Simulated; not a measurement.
The samarium ion Sm4+, configuration [Xe] 4f4 (the NIST ground configuration).

Calculated with a radial shooting solver on a logarithmic mesh with Libxc functionals: Dirac Kohn-Sham, PBE, spin-unpolarised, spherical densities, finite nucleus; open shells fill j = l - 1/2 first; Fermi nuclear charge, rms radius 5.0819 fm.

Energy parts (hartree):
part                       energy
total                 -10430.8341
kinetic                11309.5215
electron-nucleus      -25449.0169
Hartree                 3943.2296
exchange-correlation    -234.5684

Orbitals (lengths in bohr, moments of r in powers of bohr; <r^-3> diverges for s and p1/2; r(90%) holds 90 % of the orbital's charge):
orbital  occ.  eigenvalue (hartree)  <r^-3>      <r>  r(90%)  small-component weight
1s1/2       2             -1715.354       -  0.02274  0.0411                5.31e-02
2s1/2       2             -281.7939       -  0.09650   0.150                1.17e-02
2p1/2       2             -267.2051       -  0.08074   0.133                1.17e-02
2p3/2       4             -245.0554    8886  0.08736   0.142                1.09e-02
3s1/2       2             -63.30392       -   0.2546   0.374                3.66e-03
3p1/2       2             -57.02389       -   0.2442   0.367                3.60e-03
3p3/2       4             -52.54020    1855   0.2570   0.385                3.37e-03
3d3/2       4             -41.64356   309.2   0.2287   0.357                3.25e-03
3d5/2       6             -40.67034   277.1   0.2326   0.363                3.19e-03
4s1/2       2             -14.12527       -   0.5772   0.829                1.16e-03
4p1/2       2             -11.71156       -   0.5906   0.859                1.09e-03
4p3/2       4             -10.71626   413.1   0.6189   0.899                1.01e-03
4d3/2       4              -6.73648   58.45   0.6576   0.986                8.56e-04
4d5/2       6              -6.55665   51.77   0.6675    1.00                8.35e-04
4f5/2       4              -1.91306   7.505   0.8436    1.41                5.12e-04
4f7/2       0              -1.88890   7.284   0.8513    1.42                5.05e-04
5s1/2       2              -3.19525       -    1.344    1.92                2.71e-04
5p1/2       2              -2.49478       -    1.474    2.12                2.26e-04
5p3/2       4              -2.33533   66.01    1.545    2.23                2.07e-04
5d3/2       0              -1.36311   6.299    1.985    2.93                1.27e-04
5d5/2       0              -1.34394   5.584    2.012    2.96                1.24e-04
6s1/2       0              -1.14424       -    2.920    4.09                7.25e-05
6p1/2       0              -0.94331       -    3.260    4.58                6.09e-05
6p3/2       0              -0.90716   15.27    3.372    4.74                5.80e-05

The highest occupied level is 4f5/2 at -52.057 eV. The electron density at the nucleus is 5.332e+05 e/bohr^3. For comparison, the ionisation energy in NIST's Atomic Spectra Database is 62.7 eV (semi-empirical). In exact Kohn-Sham theory the highest level is minus the ionisation energy, but local and semilocal functionals leave it too shallow, through self-interaction and a potential that decays too fast; potentials with the right tail come closer. The density falls to 0.001 e/bohr^3 at r = 3.16 bohr. Summed over all electrons, <r^2> = 32.91 bohr^2, which gives a Langevin (diamagnetic) susceptibility term of -26.1 x 10^-6 cm^3/mol.

Beside tabulated values, note that spin-unpolarised runs miss the spin-polarisation part of the exchange energy of open shells.

Cost: the run behind this took 0.21 s on one thread (processor not recorded).
